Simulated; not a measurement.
C$_{2}$H$_{6}$BFSe (`C[Se]B(C)F`), relaxed with RKS PBE0-D4/def2-TZVP in the Gaussian-basis code of the program from a PBE-D4/def2-SVP geometry. The force threshold is 0.005 eV/Å; the program also tests the step.

The species carries charge 0 and has multiplicity 1.

Start:

```xyz
11

C     1.522    1.066    0.300
Se   -0.295    1.624    0.818
B    -1.334    0.085    0.214
C    -0.787   -1.213   -0.480
F    -2.656    0.189    0.452
H     2.204    1.874    0.625
H     1.594    0.946   -0.796
H     1.800    0.126    0.811
H     0.281   -1.187   -0.762
H    -0.940   -2.077    0.204
H    -1.390   -1.432   -1.387
```

Question: How much energy does the relaxation release, and in how many steps? (Estimate.)

Answer: Computed: 3.85 kJ/mol, in 5 steps, 1 of them rejected.

Question: Which bonds change most? (Best estimate.)

Answer: The calculation gave: C1–Se2 from 1.970 to 1.950 Å; C1–H7 from 1.105 to 1.087 Å; C1–H8 from 1.105 to 1.087 Å; C1–H6 from 1.105 to 1.088 Å.

Question: Give the relaxed structure. (Estimate.)

Answer: The calculation gave: 
```xyz
11

C     1.514    1.059    0.297
Se   -0.285    1.608    0.810
B    -1.323    0.082    0.213
C    -0.784   -1.208   -0.477
F    -2.632    0.184    0.449
H     2.182    1.858    0.614
H     1.580    0.938   -0.781
H     1.787    0.136    0.805
H     0.270   -1.179   -0.749
H    -0.938   -2.061    0.194
H    -1.373   -1.417   -1.376
```

Wall-clock times of runs on this molecule (11 atoms): PBE0-D4/def2-SVP single point, 2.4 s; PBE0-D4/def2-TZVP relaxation, 46 s; PBE0-D4/def2-TZVP vibrational analysis, 5.4 min. They ran on 4 threads (processor not recorded). The program was a development build.
